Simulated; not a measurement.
Exchange energies: the exact (Fock) value of the Kohn-Sham orbitals and density-functional approximations, in hartree. Species: Lu+ [Xe] 4f14 6s2; Rn3+ [Hg] 6p3; Mt4+ [Rn] 5f14 6d5; Li [He] 2s1. Calculated with a radial shooting solver on a logarithmic mesh with Libxc functionals: non-relativistic Kohn-Sham, exchange-only LDA, spin-polarised, spherical densities, point nucleus. Every spin shell is full or empty, so the densities are truly spherical. Functionals are evaluated on that one density, not self-consistently.

exact: Lu+ -282.090; Rn3+ -386.368; Mt4+ -568.525; Li -1.74060
LDA: Lu+ -271.37; Rn3+ -372.01; Mt4+ -549.63; Li -1.5054
PBE: Lu+ -281.78; Rn3+ -384.94; Mt4+ -566.53; Li -1.7216
revPBE: Lu+ -282.05; Rn3+ -385.25; Mt4+ -566.91; Li -1.7458
RPBE: Lu+ -282.15; Rn3+ -385.37; Mt4+ -567.06; Li -1.7513
OPTX: Lu+ -287.68; Rn3+ -393.89; Mt4+ -581.22; Li -1.7418
AM05: Lu+ -271.99; Rn3+ -372.73; Mt4+ -550.48; Li -1.5585
B86b: Lu+ -282.81; Rn3+ -386.22; Mt4+ -568.24; Li -1.7376
G96: Lu+ -284.04; Rn3+ -388.06; Mt4+ -571.13; Li -1.7415
TPSS: Lu+ -281.61; Rn3+ -384.53; Mt4+ -565.59; Li -1.7488
SCAN: Lu+ -282.81; Rn3+ -386.44; Mt4+ -568.25; Li -1.7435
r2SCAN: Lu+ -282.12; Rn3+ -385.52; Mt4+ -567.02; Li -1.7431
MS2: Lu+ -280.85; Rn3+ -383.67; Mt4+ -564.52; Li -1.7515
MVS: Lu+ -282.69; Rn3+ -386.53; Mt4+ -568.60; Li -1.7428

Time and hardware: 4 timed runs behind this needed 0.06 to 0.32 s of wall time each, on one thread (processor not recorded).
